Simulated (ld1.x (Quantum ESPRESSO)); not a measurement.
# iridium: PAW pseudisation with PBE, scalar-relativistic reference atom.

ld1.x (Quantum ESPRESSO) 7.5 input, shortened:

```
&input
   title='Ir', zed=77., rel=1, dft='PBE', iswitch=3,
   config='[Xe] 4f14 5d7 6s1 6p0'
 /
 &inputp
   pseudotype=3, lpaw=.true., tm=.true., lloc=-2, rcloc=1.75,
   nlcc=.true., new_core_ps=.true.,
   which_augfun='PSQ', rmatch_augfun_nc=.true.
 /
6
5S  1  0   2.00   0.00  1.40  1.65  0.0
6S  2  0   1.00   0.00  1.40  1.65  0.0
5P  2  1   6.00   0.00  1.55  2.15  0.0
6P  3  1   0.00   0.00  1.55  2.15  0.0
5D  3  2   7.00   0.00  1.70  1.90  0.0
5D  3  2   0.00  -0.80  1.70  1.90  0.0
 &test
   configts(1)='5s2 5p6 5d7 6s1 6p0'
 /
```

All-electron outer shells of the reference configuration (PBE, scalar-relativistic, ld1.x):

| shell | level (eV) | outermost node (bohr) | outermost maximum (bohr) |
| --- | --- | --- | --- |
| 5s | -106.30 | 0.50 | 0.89 |
| 4f | -70.49 | – | 0.39 |
| 5p | -63.05 | 0.54 | 1.01 |
| 5d | -15.32 | 0.59 | 1.29 |
| 6s | -13.57 | 1.17 | 2.32 |
| 6p | -7.21 | 1.38 | 3.06 |

**Question.** Does this generation succeed?

**Answer.** No. ld1.x (Quantum ESPRESSO) 7.5 stopped with "new_paw_hamiltonian: negative rho": the spherical valence density built from the smooth waves and the augmentation charge turned negative at some radius.

Cost: the run behind this lasted 0.67 s of wall time on one thread (processor not recorded).
